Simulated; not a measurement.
Program: an electronic-structure code. Geometries: PBE0-D4/def2-TZVP. ΔE: electronic, gas phase. CCSD(T)/CBS adds triple-zeta CCSD(T) − MP2 to the extrapolated MP2 energy (def2 sets, frozen cores). This one scheme is used for every species. Functionals use def2-TZVPP. Each species was taken in one conformer, which may not be the lowest.

Consider the cleavage of the B–Si bond: `OB[SiH]1C[SiH2]1` + `[SiH3]N[SiH3]` → `OBN([SiH3])[SiH3]` + `C1[SiH2][SiH2]1`.

CCSD(T)/CBS gives -119.9 kJ/mol.

**Question.** Another level gave -120.8 kJ/mol. Which?
A. CCSD(T)/def2-TZVPP
B. PBE-D4/def2-TZVPP
C. r2SCAN/def2-TZVPP
D. MP2/def2-TZVPP

**Answer.** A. CCSD(T)/def2-TZVPP -120.8, PBE-D4 -105.8, r2SCAN -115.6, MP2/def2-TZVPP -125.1 kJ/mol.

Largest T1 diagnostic among the species: 0.015.

The D4 term adds −4.2 kJ/mol with B3LYP and −2.0 kJ/mol with PBE0; it sums over pairs of atoms, weighted by their polarisabilities, and B3LYP, whose exchange is more repulsive, gets the larger term. In def2-TZVPP, CCSD(T) changes the Hartree–Fock value by +9.0 kJ/mol (the triples alone add +1.5 kJ/mol) and MP2 changes it by +4.8 kJ/mol.

B3LYP here is the variant with VWN-RPA as its local correlation; programs differ in this.

CCSD(T)/CBS has its own doubt, a few kJ/mol and more with outer-core shells, so smaller differences from it don't rank the levels.

Wall-clock times of runs on species here (9 to 13 atoms): PBE-D4/def2-TZVPP single point (4 runs), 1.7 to 3.6 s each on 2 to 4 threads; PBE0-D4/def2-TZVP vibrational analysis (2 runs), 73 s to 2.8 min each on 2 threads. They ran on various AMD EPYC, Arm Neoverse and Intel Xeon processors (where recorded). Some hosts were shared with other jobs. The program was a development build.
